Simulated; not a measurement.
Results of a calculation; reference values are marked as such.
Ionisation ladder of astatine, from At XXIII to At XLIV. Each ion is in the ground configuration listed by NIST, and IE = E(next ion) - E(this ion). Code: a radial shooting solver on a logarithmic mesh with Libxc functionals. Model: scalar-relativistic Kohn-Sham, BLYP, spin-polarised, spherical densities, finite nucleus; open shells are filled with parallel spins first (spin-orbit coupling, left out, can overturn this in heavy ions); Fermi nuclear charge, rms radius 5.5391 fm.

| species | configuration | E (hartree) | IE, Delta-SCF (eV) | IE, NIST (eV) | kind | error (eV) |
|---|---|---|---|---|---|---|
| At XXIII | [Kr] 4d10 4f14 5s2 5p1 | -22672.7035 | 591.33 | 630 | theory | -38.7 |
| At XXIV | [Kr] 4d10 4f14 5s2 | -22650.9726 | 704.30 | 720 | theory | -15.7 |
| At XXV | [Kr] 4d10 4f14 5s1 | -22625.0899 | 737.49 | 750 | theory | -12.5 |
| At XXVI | [Kr] 4d10 4f14 | -22597.9878 | 843.16 | 790 | theory | +53.2 |
| At XXVII | [Kr] 4d10 4f13 | -22567.0025 | 895.77 | 860 | theory | +35.8 |
| At XXVIII | [Kr] 4d10 4f12 | -22534.0836 | 949.47 | 920 | theory | +29.5 |
| At XXIX | [Kr] 4d10 4f11 | -22499.1914 | 1004.2 | 990 | theory | +14.2 |
| At XXX | [Kr] 4d10 4f10 | -22462.2870 | 1060.0 | 1050 | theory | +10.0 |
| At XXXI | [Kr] 4d10 4f9 | -22423.3325 | 1116.8 | 1120 | theory | -3.2 |
| At XXXII | [Kr] 4d10 4f8 | -22382.2908 | 1174.6 | 1180 | theory | -5.4 |
| At XXXIII | [Kr] 4d10 4f7 | -22339.1259 | 1247.9 | 1250 | theory | -2.1 |
| At XXXIV | [Kr] 4d10 4f6 | -22293.2670 | 1308.6 | 1320 | theory | -11.4 |
| At XXXV | [Kr] 4d10 4f5 | -22245.1765 | 1370.3 | 1380 | theory | -9.7 |
| At XXXVI | [Kr] 4d10 4f4 | -22194.8182 | 1433.0 | 1450 | theory | -17.0 |
| At XXXVII | [Kr] 4d10 4f3 | -22142.1565 | 1496.6 | 1510 | theory | -13.4 |
| At XXXVIII | [Kr] 4d10 4f2 | -22087.1569 | 1561.2 | 1590 | theory | -28.8 |
| At XXXIX | [Kr] 4d10 4f1 | -22029.7854 | 1626.6 | 1650 | theory | -23.4 |
| At XL | [Kr] 4d10 | -21970.0093 | 1963.4 | 1948 | theory | +15.4 |
| At XLI | [Kr] 4d9 | -21897.8571 | 2025.4 | 2007 | theory | +18.4 |
| At XLII | [Kr] 4d8 | -21823.4232 | 2087.9 | 2071 | theory | +16.9 |
| At XLIII | [Kr] 4d7 | -21746.6930 | 2150.8 | 2139 | theory | +11.8 |
| At XLIV | [Kr] 4d6 | -21667.6535 | 2213.9 | 2203 | theory | +10.9 |

Reference values: NIST Atomic Spectra Database (exp. = measured, semi-emp. = semi-empirical, theory = theoretical value adopted there). The ionisation energy per charge of the ion left behind rises most, in proportion, at At XL ([Kr] 4d10), from 41.707 to 49.084 eV. Open shells are spherical and high-spin; term and fine-structure splittings are not resolved. Spin-orbit splitting is averaged out at the scalar-relativistic level.

Time and hardware: 23 timed runs behind this needed 0.18 to 0.28 s of wall time each (median 0.21 s), on one thread (processor not recorded).
